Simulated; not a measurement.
The californium ion Cf13+, 85 electrons, occupied as [Hg] 5f3 6p2 (the NIST ground configuration). Calculated with a radial shooting solver on a logarithmic mesh with Libxc functionals: scalar-relativistic Kohn-Sham, LDA (Slater exchange, VWN5 correlation), spin-polarised, spherical densities, finite nucleus; open shells are filled with parallel spins first (spin-orbit coupling, left out, can overturn this in heavy ions); Fermi nuclear charge, rms radius 5.84 fm (estimated from 0.836 A^(1/3) + 0.57 fm).

Unscreened Slater integrals over Kohn-Sham orbitals (eV). They are taken over the spin-up orbitals.

integral    value
F0(6p,6p)  18.851
F2(6p,6p)  10.401
F0(6p,5f)  21.392
F2(6p,5f)  9.5059
G2(6p,5f)  4.8370
G4(6p,5f)  3.9319
F0(6p,6s)  19.943
G1(6p,6s)  12.725
F0(6p,5d)  22.345
F2(6p,5d)  8.4612
G1(6p,5d)  2.4714
G3(6p,5d)  2.4804
F0(5f,5f)  27.083
F2(5f,5f)  14.080
F4(5f,5f)  9.4636
F6(5f,5f)  7.0568
F0(5f,6s)  23.407
G3(5f,6s)  6.4227
F0(5f,5d)  29.476
F2(5f,5d)  15.027
F4(5f,5d)  10.045
G1(5f,5d)  18.512
G3(5f,5d)  11.661
G5(5f,5d)  8.4154
F0(6s,6s)  21.395
F0(6s,5d)  24.689
G2(6s,5d)  4.3789
F0(5d,5d)  32.787
F2(5d,5d)  17.421
F4(5d,5d)  11.951

Derived for the open shells (J is the average intra-shell exchange parameter used in DFT+U). 5f: F4/F2 = 0.672, F6/F2 = 0.501, J = (286 F2 + 195 F4 + 250 F6)/6435 = 1.187 eV. 6p: J = F2/5 = 2.080 eV.

Run time: the run behind this took 0.33 s of wall time on one thread (processor not recorded).
